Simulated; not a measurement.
Compare A (`C[SiH2][SiH]1C=N1`) with its isomer B (`[SiH3]C1=CN1[SiH3]`).

Calculated with an electronic-structure code (gas phase, PBE0-D4/def2-TZVP geometries, no zero-point term in ΔE). CCSD(T)/CBS is the MP2 limit (def2-TZVPP, def2-QZVPP) plus CCSD(T) − MP2 in def2-TZVPP, frozen cores. Functionals use def2-TZVPP. Each species was taken in one conformer, which may not be the lowest.

A:

Z-matrix (Å, degrees):
```
C
Si 1 1.875
H 1 1.092 2 110.6
H 1 1.093 2 110.5 3 -120.0
H 1 1.092 2 110.9 3 120.0
Si 2 2.325 1 112.1 3 -59.3
H 2 1.490 1 110.2 3 179.8
H 2 1.488 1 111.0 3 59.8
N 6 1.823 2 117.2 1 77.9
C 6 1.795 2 122.2 1 125.0
H 6 1.485 2 119.0 1 -66.7
H 10 1.091 6 159.4 2 85.4
```

B:

```xyz
12

Si    0.2128   -0.2009   -2.1764
C     0.7143    0.2646   -0.4873
C     1.3747    0.6160    0.5542
N     0.0065    0.9046    0.8106
Si   -0.9897   -0.1292    1.8078
H    -0.4490    0.9537   -2.8358
H     1.4287   -0.6027   -2.9257
H    -0.7468   -1.3319   -2.1108
H     2.3116    0.7486    1.0719
H    -2.3966    0.0263    1.3622
H    -0.5997   -1.5688    1.7083
H    -0.8668    0.3196    3.2210
```

Which isomer does CCSD(T)/CBS put lower? Give the gap. (Estimate.)

Computed: A, by 47.4 kcal/mol.

Give E(B) − E(A) in kcal/mol with HF/def2-TZVPP, PBE0-D4, ωB97M-V, CCSD/def2-TZVPP, PBE-D4, r2SCAN-D4, B2PLYP. (An estimate is asked.)

Computed: HF/def2-TZVPP 45.1, PBE0-D4 50.9, ωB97M-V 48.1, CCSD/def2-TZVPP 47.8, PBE-D4 50.3, r2SCAN-D4 50.1, B2PLYP 46.9. None reverses the order clearly.

Largest T1 diagnostic: 0.016.

In def2-TZVPP, CCSD(T) changes the Hartree–Fock value by +2.8 kcal/mol (the triples alone add +0.1 kcal/mol) and MP2 changes it by +1.1 kcal/mol.

Wall-clock times of runs on species here (12 atoms): PBE-D4/def2-TZVPP single point (2 runs), 2.4 to 2.9 s each; PBE0-D4/def2-TZVPP single point (2 runs), 2.9 to 3.4 s each; r2SCAN-D4/def2-TZVPP single point (2 runs), 4.3 to 5 s each; MP2/def2-QZVPP single point (2 runs), 22 to 28 s each; PBE0-D4/def2-TZVP relaxation (2 runs), 45 to 63 s each; CCSD(T)/def2-TZVPP single point (2 runs), 2.3 to 2.9 min each. They ran on 4 threads of Arm Neoverse V2. The hosts were shared with other jobs. The program was a development build.
